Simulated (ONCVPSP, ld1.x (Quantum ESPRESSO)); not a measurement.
# Hardness and transferability of assorted potentials

Generated with ld1.x 7.5 (TM, RRKJ, ultrasoft, PAW), atompaw 4.2 or ONCVPSP 4.0.1. The cutoff is in Ry: for ld1.x and atompaw files where the sum of valence levels is converged to 10 mRy in a Bessel basis, for ONCV files where the hardest occupied wave has 1 mHa per electron of residual kinetic energy. The error is the largest all-electron minus pseudo excitation energy over each file’s own test configurations (ionisations up to +4, promotions, holes and added fractions of an electron), all of which were solved. The labels leave out finer settings (local radius, basis sizes, second energies), which also bear on the numbers. Spin-polarised tests are not counted. The rows are a selection from randomly drawn settings: files with unsolved tests, undetermined cutoffs or missed reference levels are left out.

A true bound ghost makes a file unfit for plane-wave use even where its test errors are small: the radial tests pick states by their node count and pass the ghost by.

| element | potential | cutoff (Ry) | largest error (meV) | bound ghosts |
| --- | --- | --- | --- | --- |
| Fe | ONCV, LDA (Perdew-Zunger), scalar-relativistic, rc 1.20/1.30/1.50 (spd), local smoothed, core correction no, reference 3s2 3p6 3d6 4s2, qcut 9/12.9/11.7, projectors 3/2/1 | 97 | -16 | none |
| Ru | ONCV, LDA (Perdew-Zunger), scalar-relativistic, rc 1.20/1.60/1.40 (spd), local smoothed, core correction yes, reference 4s2 4p6 4d7, qcut 7.1/9.7/6.5, projectors 3/2/2 | 83 | -2.6 | none |
| Pd | ONCV, PBE, scalar-relativistic, rc 1.65/1.35/1.75 (spd), local smoothed, core correction yes, reference 4s2 4p6 4d9.5, qcut 7.1/9.5/7.6, projectors 2/2/2 | 63 | -498 | none |
| Ba | ONCV, LDA (Perdew-Zunger), scalar-relativistic, rc 2.75/2.75/3.00 (spd), local smoothed, core correction yes, reference 5s2 5p6 6s1.5 6p0.5, qcut 3.9/5.8/3.8, projectors 2/2/3 | 21 | -229 | none |
| Pb | ONCV, BLYP, scalar-relativistic, rc 1.80/2.25/1.35 (spd), local smoothed, core correction yes, reference 5d10 6s2 6p2, qcut 2.8/4.3/8, projectors 2/2/2 | 50 | -53 | s, p |
| Po | TM, PBE, fully relativistic, rc 1.55/1.65/1.75 (spd), local smoothed, core correction no, reference 6s2 6p4 | 100 | +1344 | d3/2, d5/2, s |
| Pa | ONCV, PBE, scalar-relativistic, rc 2.15/2.95/3.10/1.30 (spdf), local f, core correction no, reference 5f2 6s2 6p6 6d1 7s1 7p1, qcut 5/4.8/3.6/7.8, projectors 2/2/2/0 | 217 | -22 | s, p |

(1) Fill in the row for V: ONCV, PBEsol, scalar-relativistic, rc 1.12/0.84/1.48 (spd), local smoothed, core correction yes, reference 3s2 3p6 3d3 4s2, qcut 9.3/7.7/8.6, projectors 2/3/1.

(2) Fill in the row for Br: ONCV, LDA (Perdew-Zunger), scalar-relativistic, rc 1.30/1.60/1.70 (spd), local smoothed, core correction no, reference 4s2 4p5, qcut 4.7/4.6/6.2, projectors 2/2/2.

Results:

(1) cutoff 97 Ry, largest error +14 meV, bound ghosts: p.

(2) cutoff 32 Ry, largest error +119 meV, bound ghosts: d.

Time and hardware: 9 timed runs behind this took 3.7 to 7.3 s of wall time each (median 4.9 s), on one thread (processor not recorded).
